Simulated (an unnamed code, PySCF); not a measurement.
Species: NH4 as a loose complex of ammonia and a hydrogen atom (not the bound ammonium radical), net charge 0, doublet state. SMILES: N.[H]
Coordinates optimised at B3LYP-D3(BJ)/def2-TZVP (unnamed code):
```xyz
5

N      0.1718     0.2172     0.1794
H     -0.2917    -0.4540     0.7796
H     -0.5334     0.6893    -0.3733
H      0.7830    -0.2884    -0.4502
H     -1.1605    -1.4673    -1.2118
```
Charge 0, spin multiplicity 2.

PBE/6-31G* beside other levels, property by property. Terms: non-relativistic; no spin-orbit coupling; valence correlation only; dispersion terms only where a functional's name holds one; 6-31G* and kin with 6d, 5d where marked; atomisation electronic, to ground-state atoms; each state is the SCF solution reached for its charge and spin; UHF or UKS for open shells. Basis-set limits of correlation are two-point, X^-3; Hartree-Fock from the larger set. First-principles rows: single points at B3LYP-D3(BJ) geometries (unnamed code), with unscaled harmonic terms from B3LYP/6-31G* (unnamed code) at its own minima, enthalpies of formation by atomisation with measured atoms.

Coupled cluster (unnamed code) is a level with limits of its own, used here on species with T1 under 0.025 (0.045 for open shells) and stable references: CCSD(T)/CBS(def2-TZVPPD,def2-QZVPPD).

| property | PBE/6-31G* (unnamed code) | B3LYP/STO-3G (unnamed code) | M06-2X/def2-TZVPD (PySCF) | wB97X-V/def2-TZVPD (unnamed code) | to compare with |
|---|---|---|---|---|---|
| enthalpy of formation at 298 K (kcal/mol) | 47.1 | 28.1 | 46.7 | 44.0 | 43.1 coupled cluster |
| atomisation energy (kcal/mol) | 293.0 | 312.0 | 293.3 | 296.0 | 296.9 coupled cluster |
| vertical ionisation energy to the triplet (eV) | 10.62 | 8.97 | 10.88 | 10.83 | 10.85 coupled cluster |

As the rows show:
- enthalpy of formation at 298 K: PBE/6-31G* lies 4.0 kcal/mol above coupled cluster.
- atomisation energy: PBE/6-31G* lies 3.9 kcal/mol below coupled cluster.
- vertical ionisation energy to the triplet: PBE/6-31G* lies 0.23 eV below coupled cluster.

The properties are those with a value to compare with, at most eight drawn at random. No case is left out for the size of its miss. Left out are saddle points of the reference geometry, anions that the best level run finds unbound, excited spin states, species near biochemistry, 298 K rows of species without real B3LYP wavenumbers, cases with under five habitual levels, runs that failed or that the program found above a lower state of the same kind, table entries that another table contradicts, and a share of species set aside by lot.
